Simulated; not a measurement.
Reactions of `CS[SiH2][SiH2]N`.

Calculated with an electronic-structure code (gas phase, PBE0-D4/def2-TZVP geometries, no zero-point term in ΔE). CBS: MP2 limit from def2 TZ/QZ plus the TZ coupled-cluster correction, frozen cores. This one scheme is used for every species. Elements past krypton have def2 core potentials. For I, Se outer-core shells are correlated without core-valence functions, which leaves a few kJ/mol of doubt a bond. Scalar relativity is left out up to krypton. Each species was taken in one conformer, which may not be the lowest.

```csv
reaction,HF/CBS(def2) (kJ/mol),CCSD(T)/CBS(def2) (kJ/mol)
`CS[SiH2][SiH2]N` → `N[SiH3]` + `CS[SiH]`,134,157
`CS[SiH2][SiH2]N` + NH₃ → `N[SiH2][SiH2]N` + CH₃SH,3,25
`CS[SiH2][SiH2]N` → `CS[SiH3]` + `N[SiH]`,129,155
`CS[SiH2][SiH2]N` + HCl → `N[SiH2][SiH2]Cl` + CH₃SH,-57,-32
`CS[SiH2][SiH2]N` + H₂ → `N[SiH2][SiH3]` + CH₃SH,5,42
`CS[SiH2][SiH2]N` + HI → `CS[SiH2]I` + `N[SiH3]`,-108,-94
`CS[SiH2][SiH2]N` + `F[SiH2]SS` → `CS[SiH2]S` + `N[SiH2]S[SiH2]F`,-204,-189
`CS[SiH2][SiH2]N` + H₂Se → `N[SiH2][SiH2][SeH]` + CH₃SH,-15,-7
`CS[SiH2][SiH2]N` + H₂ → `CS[SiH2][SiH3]` + NH₃,2,20
`CS[SiH2][SiH2]N` + `BO` → `BO[SiH2]SC` + `N[SiH3]`,-124,-90
```

Largest T1 diagnostic: 0.016, for `CS[SiH]`.

Wall-clock times of runs on species here: PBE0-D4/def2-TZVP relaxation (22 runs), 0.15 to 92 s each. They ran on 2 to 4 threads of various AMD EPYC, Arm Neoverse and Intel Xeon processors (where recorded), plus one NVIDIA H100 GPU for one of the runs. Some shared hosts and GPUs; development build.
